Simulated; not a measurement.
Problem. Coulomb parameter of the 6d shell of the bohrium ion Bh2+ in the model configuration [Rn] 5f14 6d4 7s1, as a second difference U = [E(n + 0.5) + E(n - 0.5) - 2 E(n)] / (0.5)^2 with all orbitals relaxed. "Bare": the charge of the atom changes with n. "Screened": the 7s shell takes up the change at fixed total charge, which measures U(6d,6d) + U(7s,7s) - 2 U(6d,7s). Method: Dirac Kohn-Sham, PBE, spin-unpolarised, spherical densities, finite nucleus; open shells are shared between the two j in proportion to 2j + 1; Fermi nuclear charge, rms radius 5.97 fm (estimated from 0.836 A^(1/3) + 0.57 fm); computed with a radial shooting solver on a logarithmic mesh with Libxc functionals. Estimate both.

Solution. U(bare) = 10.141 eV, U(screened by 7s) = 0.410 eV.

Timing: 5 timed runs behind this needed 0.16 to 0.18 s of wall time each (median 0.17 s), on one thread (processor not recorded).
